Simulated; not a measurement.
Minus the highest occupied eigenvalue as an estimate of the ionisation energy, Cm60+ to Cm79+. The LB94 potential has the -1/r tail that LDA and GGA lack but no energy functional. Calculated with a radial shooting solver on a logarithmic mesh with Libxc functionals: Dirac Kohn-Sham, LB94 model potential, spin-unpolarised, spherical densities, finite nucleus; open shells fill j = l - 1/2 first; Fermi nuclear charge, rms radius 5.8153 fm.

species,configuration,HOMO,-e(HOMO) (eV),<r> (bohr),"IE, NIST (eV)",kind
Cm60+,[Kr],4p3/2,4085.8,0.294,4078,theory
Cm61+,[Ar] 3d10 4s2 4p5,4p3/2,4166.4,0.292,4156,theory
Cm62+,[Ar] 3d10 4s2 4p4,4p3/2,4247.5,0.291,4239,theory
Cm63+,[Ar] 3d10 4s2 4p3,4p3/2,4329.3,0.290,4317,theory
Cm64+,[Ar] 3d10 4s2 4p2,4p1/2,4819.3,0.263,4791,theory
Cm65+,[Ar] 3d10 4s2 4p1,4p1/2,4909.8,0.262,4880,theory
Cm66+,[Ar] 3d10 4s2,4s1/2,5152.8,0.266,5110,theory
Cm67+,[Ar] 3d10 4s1,4s1/2,5243.1,0.265,5200,theory
Cm68+,[Ar] 3d10,3d5/2,8242.9,0.129,8270,theory
Cm69+,[Ar] 3d9,3d5/2,8423.4,0.128,8440,theory
Cm70+,[Ar] 3d8,3d5/2,8605.5,0.127,8620,theory
Cm71+,[Ar] 3d7,3d5/2,8789.0,0.127,8820,theory
Cm72+,[Ar] 3d6,3d5/2,8974.0,0.126,9000,theory
Cm73+,[Ar] 3d5,3d5/2,9160.4,0.125,9180,theory
Cm74+,[Ar] 3d4,3d3/2,9605.9,0.119,9630,theory
Cm75+,[Ar] 3d3,3d3/2,9802.5,0.119,9820,theory
Cm76+,[Ar] 3d2,3d3/2,10000.6,0.118,10020,theory
Cm77+,[Ar] 3d1,3d3/2,10200.1,0.117,10220,theory
Cm78+,[Ar],3p3/2,10759.8,0.138,10760,theory
Cm79+,[Ne] 3s2 3p5,3p3/2,10931.9,0.137,10920,theory

Reference values: NIST Atomic Spectra Database (exp. = measured, semi-emp. = semi-empirical, theory = theoretical value adopted there). Spin polarisation and multiplet splitting are left out.

Beside tabulated values, note that spin-unpolarised runs miss the spin-polarisation part of the exchange energy of open shells.

Timing: 20 timed runs behind this took 0.07 to 0.11 s of wall time each (median 0.1 s), on one thread (processor not recorded).
